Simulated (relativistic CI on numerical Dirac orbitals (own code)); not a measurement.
What each ingredient does to the levels of Ds93+

Base calculation: Dirac-Coulomb-Breit CI, orbitals from a KLI potential per configuration, model QED (radiative potential, 1s self-energy scaled to tabulated hydrogen-like ionisation energies), unscaled Slater integrals.

CI space (outside the closed core [Ne]): 3s2 3p5, 3s2 3p4 3d, 3s 3p6, 3s 3p5 3d, 3s 3p4 3d2, 3p6 3d, 3s2 3p4 4s, 3s2 3p3 3d 4p, 3s2 3p4 4p, 3s 3p4 3d 4s, 3s2 3p4 4d, 3p6 4s, 3s2 3p4 4f, 3s2 3p3 3d 4s, 3s2 3p2 3d2 4s, 3s 3p3 3d2 4s, 3s2 3p2 3d 4s2, 3s2 3p2 3d 4s 4p, 3s2 3p2 3d 4s 4d. Double excitations out of closed p, d and f shells are left out; levels of such configurations are missing from the list, as are those of other unlisted configurations, and high levels can miss mixing partners.

Variants: (1) Breit term removed. Shifts of the energy above 3s2 3p5 2P°_3/2, in eV, for the lowest level and the first level of each name with at least 55 % of one term (blank where a level changes its place among those of its configuration and J or its character, or is not in the variant):

```csv
Level,Base,Δ(1)
3s2 3p5 2P°_3/2,0.00,0.00
3s2 3p4 3d 4F_9/2,886.45,+16.14
3s2 3p4 3d 2P_1/2,904.49,+12.80
3s2 3p4 3d 2D_5/2,937.35,+11.73
3s2 3p5 2P°_1/2,2657.12,+25.26
3s2 3p4 3d 4D_1/2,3034.19,+26.78
3s2 3p4 3d 2G_7/2,3054.62,+34.76
3s 3p5 3d 4P°_1/2,3413.15,+8.48
3s 3p5 3d 2P°_1/2,3496.26,+9.23
3s 3p5 3d 2F°_5/2,3497.06,+11.34
3s 3p5 3d 2D°_3/2,3504.22,+9.87
3s2 3p4 3d 2G_9/2,3546.53,+43.40
3s 3p4 3d2 4F_3/2,3872.55,+11.76
3s 3p5 3d 4F°_9/2,3905.71,+22.82
3s 3p5 3d 4D°_7/2,3939.56,+20.26
3s 3p5 3d 2P°_3/2,4028.94,+18.89
```

At this charge energies of transitions that change n are usually good to better than 1 %, and those within a shell (Δn = 0) to a few per cent.

Ionisation energy from the two ground configurations alone: base 15043.4 eV; Breit term removed 15067.3 eV. The NIST ASD value (theoretical) is 15000 eV.

LS names give the leading component of a level, which can be under half, so a name can repeat, a term be missing and a line seem to break the LS rules.

Timing: of two timed runs behind this, the shorter took 1 s of wall time and the longer 1.4 s, on one thread of Arm Neoverse V2. The hosts were shared with other jobs.
